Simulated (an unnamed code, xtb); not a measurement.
One start, two levels: C2H9ClSi2 (intended: SMILES C[SiH2][Si@@H](C)Cl), H7 moved onto Si2.

```xyz
14

C      0.7774     1.2509    -1.5750
Si    -0.5536    -0.0243    -1.2849
Si    -0.7258    -0.4193     0.9050
C      0.9126    -1.0383     1.5491
Cl    -1.2370     1.3552     1.8906
H      0.8629     1.4549    -2.6619
H     -0.4617     0.9392    -0.1787
H      0.5139     2.1873    -1.0416
H     -1.8371     0.4804    -1.7940
H     -0.1988    -1.2703    -1.9800
H     -1.7635    -1.4335     1.1422
H      1.6927    -0.2691     1.3744
H      0.8293    -1.2409     2.6365
H      1.1888    -1.9724     1.0182
```
Charge 0, spin multiplicity 1.

With GFN2-xTB as run in xtb the first stationary point (very flat minimum (lowest mode 7 cm⁻¹; its symmetry is not resolved)) lies 92.1 kcal/mol below the start; it ends as a complex of CH5ClSi + CH4Si (closest contact C1···H14 2.5 Å), SMILES C=[SiH2].C[SiH2]Cl; point group C1.

Q: What does PBE0/def2-TZVP, restricted as run in the unnamed code give from the same start?

A: A different structure: the first stationary point (minimum) lies 134.7 kcal/mol below the start; the intended bonds are there; point group C1.
Bond lengths (Å): C1–Si2 1.876, C1–H6 1.092, C1–H7 1.092, C1–H8 1.092, Si2–Si3 2.345, Si2–H9 1.490, Si2–H10 1.493, Si3–C4 1.867, Si3–Cl5 2.080, Si3–H11 1.488, C4–H12 1.092, C4–H13 1.092, C4–H14 1.094; angles (°): Si2–C1–H6 110.6, Si2–C1–H7 110.5, Si2–C1–H8 111.1, H6–C1–H7 108.3, H6–C1–H8 108.1, H7–C1–H8 108.2, C1–Si2–Si3 111.6, C1–Si2–H9 110.5, C1–Si2–H10 110.4, Si3–Si2–H9 108.3, Si3–Si2–H10 108.4, H9–Si2–H10 107.6, Si2–Si3–C4 114.0, Si2–Si3–Cl5 107.2 (the first ones only). GFN2-xTB: Distances between the pieces and their soft modes are only loosely converged. Bonds are judged by distance (1.2 times the sum of covalent radii, 1.32 for bridging hydrogen, 1.5 where pieces are held stiffly; atoms across a flat four-ring of two O, N, S or halogen bridges, and doubly bridged s-block atoms, are not joined).
